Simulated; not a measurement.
Nudged elastic band run: CH7OPSi

input.yaml

```yaml
crystal:
  periodic: [false, false, false]
  atoms:
    - { symbol: C, position_ang: [0.531604, 1.802493, -0.108703] }
    - { symbol: O, position_ang: [-0.426126, 0.936877, -0.652628] }
    - { symbol: Si, position_ang: [-0.893399, -0.497576, 0.046096] }
    - { symbol: P, position_ang: [0.90557, -1.859333, 0.281252] }
    - { symbol: H, position_ang: [1.490166, 1.289595, 0.094078] }
    - { symbol: H, position_ang: [0.724229, 2.612793, -0.828038] }
    - { symbol: H, position_ang: [0.183836, 2.259334, 0.836329] }
    - { symbol: H, position_ang: [-1.955585, -1.049222, -0.838382] }
    - { symbol: H, position_ang: [-1.439136, -0.280755, 1.425951] }
    - { symbol: H, position_ang: [0.836879, -2.355549, -1.056303] }
    - { symbol: H, position_ang: [0.107264, -2.915757, 0.820848] }
basis:
  gaussian: { orbitals: def2-SVP }
hamiltonian:
  xc: pbe0
  dispersion: d4
neb:
  order_check: false
  images: 9
  f_tol: 0.03
  max_iterations: 60
  final_atoms:
    - { symbol: C, position_ang: [0.58700479, 1.54754159, -0.06025798] }
    - { symbol: O, position_ang: [-0.4394097, 0.81976753, -0.67199342] }
    - { symbol: Si, position_ang: [-1.14324851, -0.54593043, -0.03196041] }
    - { symbol: P, position_ang: [0.24781947, -2.31445848, 0.21006075] }
    - { symbol: H, position_ang: [1.51671353, 0.95604822, 0.03332214] }
    - { symbol: H, position_ang: [0.8095494, 2.43120612, -0.67720547] }
    - { symbol: H, position_ang: [0.30422876, 1.8995058, 0.94964275] }
    - { symbol: H, position_ang: [-2.22524283, -0.9263178, -0.97851451] }
    - { symbol: H, position_ang: [-1.7071389, -0.25754177, 1.32602854] }
    - { symbol: H, position_ang: [0.90030794, -2.08894647, -1.04099128] }
    - { symbol: H, position_ang: [1.21471806, -1.57797431, 0.9623689] }
  initial_path:
    images:
      - { positions_ang: [[0.531604, 1.802493, -0.108703], [-0.426126, 0.936877, -0.652628], [-0.893399, -0.497576, 0.046096], [0.90557, -1.859333, 0.281252], [1.490166, 1.289595, 0.094078], [0.724229, 2.612793, -0.828038], [0.183836, 2.259334, 0.836329], [-1.955585, -1.049222, -0.838382], [-1.439136, -0.280755, 1.425951], [0.836879, -2.355549, -1.056303], [0.107264, -2.915757, 0.820848]] }
      - { positions_ang: [[0.53715085, 1.76862297, -0.10362764], [-0.4060335, 0.9063322, -0.68319793], [-0.91301364, -0.50144567, 0.03356294], [0.84651288, -1.91705236, 0.21739548], [1.47551508, 1.26670899, 0.12743329], [0.74524804, 2.58838792, -0.81779259], [0.14757789, 2.23781974, 0.81785304], [-1.99256672, -1.03456664, -0.81191672], [-1.4040621, -0.25328164, 1.42892279], [0.90481244, -2.24108093, -1.09615195], [0.12416078, -2.87754459, 0.9080193]] }
      - { positions_ang: [[0.5426977, 1.73475295, -0.09855228], [-0.385941, 0.8757874, -0.71376785], [-0.93262827, -0.50531534, 0.02102988], [0.78745575, -1.97477173, 0.15353896], [1.46086416, 1.24382299, 0.16078858], [0.76626707, 2.56398284, -0.80754718], [0.11131978, 2.21630547, 0.79937708], [-2.02954843, -1.01991127, -0.78545144], [-1.3689882, -0.22580828, 1.43189457], [0.97274589, -2.12661285, -1.1360009], [0.14105756, -2.83933218, 0.99519059]] }
      - { positions_ang: [[0.54824455, 1.70088292, -0.09347692], [-0.3658485, 0.8452426, -0.74433778], [-0.95224291, -0.509185, 0.00849681], [0.72839863, -2.03249109, 0.08968245], [1.44621324, 1.22093698, 0.19414386], [0.78728611, 2.53957777, -0.79730176], [0.07506167, 2.19479121, 0.78090112], [-2.06653015, -1.00525591, -0.75898616], [-1.3339143, -0.19833491, 1.43486636], [1.04067933, -2.01214478, -1.17584985], [0.15795434, -2.80111977, 1.08236189]] }
      - { positions_ang: [[0.5537914, 1.66701289, -0.08840157], [-0.34575601, 0.8146978, -0.77490771], [-0.97185755, -0.51305467, -0.00403625], [0.6693415, -2.09021046, 0.02582593], [1.43156232, 1.19805097, 0.22749915], [0.80830515, 2.51517269, -0.78705635], [0.03880356, 2.17327694, 0.76242516], [-2.10351186, -0.99060055, -0.73252088], [-1.2988404, -0.17086155, 1.43783814], [1.10861278, -1.8976767, -1.21569881], [0.17485112, -2.76290735, 1.16953318]] }
      - { positions_ang: [[0.55933825, 1.63314286, -0.08332621], [-0.32566351, 0.78415299, -0.80547763], [-0.99147218, -0.51692434, -0.01656931], [0.61028438, -2.14792982, -0.03803059], [1.4169114, 1.17516497, 0.26085444], [0.82932418, 2.49076761, -0.77681094], [0.00254545, 2.15176268, 0.7439492], [-2.14049358, -0.97594519, -0.7060556], [-1.2637665, -0.14338819, 1.44080993], [1.17654622, -1.78320863, -1.25554776], [0.19174789, -2.72469494, 1.25670448]] }
      - { positions_ang: [[0.56487155, 1.61602261, -0.07871256], [-0.34841275, 0.7912759, -0.77878079], [-1.02182745, -0.52272556, -0.01964753], [0.53779139, -2.18123556, 0.01158768], [1.43687183, 1.13134162, 0.21534798], [0.82536923, 2.47885531, -0.75688985], [0.06288211, 2.1013113, 0.78508791], [-2.15744343, -0.96601971, -0.76054738], [-1.35244098, -0.16621891, 1.41785365], [1.12129857, -1.8443562, -1.21263646], [0.39634193, -2.49535081, 1.19783736]] }
      - { positions_ang: [[0.57040486, 1.59890235, -0.07409892], [-0.37116198, 0.79839881, -0.75208395], [-1.05218272, -0.52852678, -0.02272575], [0.46529841, -2.21454129, 0.06120594], [1.45683225, 1.08751827, 0.16984152], [0.82141427, 2.46694301, -0.73696875], [0.12321877, 2.05085993, 0.82622662], [-2.17439328, -0.95609423, -0.81503916], [-1.44111546, -0.18904962, 1.39489737], [1.06605091, -1.90550376, -1.16972517], [0.60093596, -2.26600669, 1.13897025]] }
      - { positions_ang: [[0.57593817, 1.5817821, -0.06948527], [-0.39391122, 0.80552171, -0.72538711], [-1.08253798, -0.53432799, -0.02580397], [0.39280543, -2.24784702, 0.11082421], [1.47679268, 1.04369492, 0.12433506], [0.81745931, 2.45503071, -0.71704766], [0.18355543, 2.00040855, 0.86736533], [-2.19134313, -0.94616875, -0.86953095], [-1.52978994, -0.21188034, 1.37194109], [1.01080325, -1.96665133, -1.12681387], [0.80553, -2.03666256, 1.08010313]] }
      - { positions_ang: [[0.58147148, 1.56466184, -0.06487163], [-0.41666046, 0.81264462, -0.69869026], [-1.11289325, -0.54012921, -0.02888219], [0.32031245, -2.28115275, 0.16044248], [1.4967531, 0.99987157, 0.0788286], [0.81350436, 2.44311841, -0.69712657], [0.2438921, 1.94995718, 0.90850404], [-2.20829298, -0.93624328, -0.92402273], [-1.61846442, -0.23471105, 1.34898481], [0.9555556, -2.0277989, -1.08390257], [1.01012403, -1.80731843, 1.02123601]] }
      - { positions_ang: [[0.58700479, 1.54754159, -0.06025798], [-0.4394097, 0.81976753, -0.67199342], [-1.14324851, -0.54593043, -0.03196041], [0.24781947, -2.31445848, 0.21006075], [1.51671353, 0.95604822, 0.03332214], [0.8095494, 2.43120612, -0.67720547], [0.30422876, 1.8995058, 0.94964275], [-2.22524283, -0.9263178, -0.97851451], [-1.7071389, -0.25754177, 1.32602854], [0.90030794, -2.08894647, -1.04099128], [1.21471806, -1.57797431, 0.9623689]] }
```

Command:

```bash
$ dft run input.yaml --threads 2 --pin off --max-ram 3072MiB --backend cpu --events-out ev --progress --plain --runs-dir out
```

Output, in part (warnings, iteration lines, the closing report on the highest movable image, with atoms numbered from 0):

```
NEB end point (image 0): max|allowed force component| = 6.781e-3 eV/Å (the criterion of neb.relax_end_points is 1.000e-2)
NEB end point (image 10): max|allowed force component| = 4.649e-3 eV/Å (the criterion of neb.relax_end_points is 1.000e-2)
NEB iter   1: max|band force component| = 1.672e1 eV/Å  barrier→ = 3.6208 eV  barrier← = 3.6484 eV  Δτ_max = 0.2000 Å  (277 SCF iters)
NEB iter   2: max|band force component| = 5.825e0 eV/Å  barrier→ = 1.7143 eV  barrier← = 1.7419 eV  Δτ_max = 0.2000 Å  (239 SCF iters)
NEB iter   3: max|band force component| = 1.988e0 eV/Å  barrier→ = 1.3165 eV  barrier← = 1.3441 eV  Δτ_max = 0.2000 Å  (233 SCF iters)
NEB iter   4: max|band force component| = 1.209e0 eV/Å  barrier→ = 0.8803 eV  barrier← = 0.9079 eV  Δτ_max = 0.1710 Å  (225 SCF iters)
NEB iter   5: max|band force component| = 5.909e-1 eV/Å  barrier→ = 0.8763 eV  barrier← = 0.9039 eV  Δτ_max = 0.1387 Å  (224 SCF iters)
NEB iter   6: max|band force component| = 5.001e-1 eV/Å  barrier→ = 0.8375 eV  barrier← = 0.8651 eV  CI = image 4  Δτ_max = 0.1991 Å  (219 SCF iters)
NEB iter   7: max|band force component| = 3.507e-1 eV/Å  barrier→ = 0.8665 eV  barrier← = 0.8941 eV  CI = image 4  Δτ_max = 0.1587 Å  (221 SCF iters)
NEB iter   8: max|band force component| = 2.609e-1 eV/Å  barrier→ = 0.8660 eV  barrier← = 0.8936 eV  CI = image 4  Δτ_max = 0.1526 Å  (212 SCF iters)
NEB iter   9: max|band force component| = 1.520e-1 eV/Å  barrier→ = 0.8633 eV  barrier← = 0.8909 eV  CI = image 4  Δτ_max = 0.0866 Å  (214 SCF iters)
NEB iter  10: max|band force component| = 1.188e-1 eV/Å  barrier→ = 0.8621 eV  barrier← = 0.8897 eV  CI = image 4  Δτ_max = 0.0626 Å  (213 SCF iters)
NEB iter  11: max|band force component| = 1.343e-1 eV/Å  barrier→ = 0.8615 eV  barrier← = 0.8891 eV  CI = image 4  Δτ_max = 0.0312 Å  (212 SCF iters)
NEB iter  12: max|band force component| = 1.534e-1 eV/Å  barrier→ = 0.8612 eV  barrier← = 0.8888 eV  CI = image 4  Δτ_max = 0.0156 Å  (215 SCF iters)
NEB iter  13: max|band force component| = 1.031e-1 eV/Å  barrier→ = 0.8609 eV  barrier← = 0.8885 eV  CI = image 4  Δτ_max = 0.0156 Å  (209 SCF iters)
NEB iter  14: max|band force component| = 7.003e-2 eV/Å  barrier→ = 0.8607 eV  barrier← = 0.8884 eV  CI = image 4  Δτ_max = 0.0156 Å  (202 SCF iters)
NEB iter  15: max|band force component| = 2.729e-2 eV/Å  barrier→ = 0.8607 eV  barrier← = 0.8883 eV  CI = image 4  Δτ_max = 0.0000 Å  (425 SCF iters)
Total energy: -20346.25388137 eV, -747.7110389542 hartree
Atom 0 at     0.526261     1.747310    -0.052649 Å, force     0.001897     0.014687    -0.001054 eV/Å
Atom 1 at    -0.557559     1.048958    -0.601772 Å, force    -0.000523    -0.009271    -0.001534 eV/Å
Atom 2 at    -1.088438    -0.434480    -0.077015 Å, force     0.002713     0.004557    -0.000678 eV/Å
Atom 3 at     0.451856    -1.975545     0.016326 Å, force    -0.002762     0.003174     0.003668 eV/Å
Atom 4 at     1.405123     1.091634     0.087405 Å, force     0.002314    -0.002266    -0.000569 eV/Å
Atom 5 at     0.805085     2.562367    -0.737734 Å, force    -0.003874    -0.003908     0.003247 eV/Å
Atom 6 at     0.269290     2.193820     0.925445 Å, force     0.001638    -0.003295     0.001099 eV/Å
Atom 7 at    -2.162311    -0.790000    -1.036214 Å, force    -0.003327    -0.001240    -0.002651 eV/Å
Atom 8 at    -1.552250    -0.397372     1.343899 Å, force     0.000162     0.000453     0.000624 eV/Å
Atom 9 at     1.026967    -2.633037    -1.078545 Å, force     0.001328    -0.002100    -0.002840 eV/Å
Atom 10 at     0.941279    -2.470753     1.231356 Å, force     0.000433    -0.000791     0.000689 eV/Å
Dipole moment:     0.195447    -0.025874     0.142928 e Å
```

It converged. A vibrational analysis at the climbing image gives one clearly imaginary mode, 640i cm⁻¹: a first-order saddle point.

Final band (atoms are numbered from 1 in the order of the input):

| image | path coordinate (Å) | energy (eV) | height of P4 over the plane of its neighbours (Å) |
| --- | --- | --- | --- |
| 0 | 0.00 | 0.00 | -0.87 |
| 1 | 0.45 | 0.01 | -0.86 |
| 2 | 0.90 | 0.05 | -0.80 |
| 3 | 1.35 | 0.37 | -0.51 |
| 4 | 1.80 | 0.86 | -0.02 |
| 5 | 2.09 | 0.61 | 0.31 |
| 6 | 2.38 | 0.22 | 0.60 |
| 7 | 2.67 | 0.06 | 0.76 |
| 8 | 2.97 | 0.00 | 0.82 |
| 9 | 3.26 | -0.02 | 0.85 |
| 10 | 3.55 | -0.03 | 0.86 |

Run time: 110 s on 2 threads of AMD EPYC 9R45 96-Core Processor (Zen 5) (shared host), peak memory 0.23 GiB.
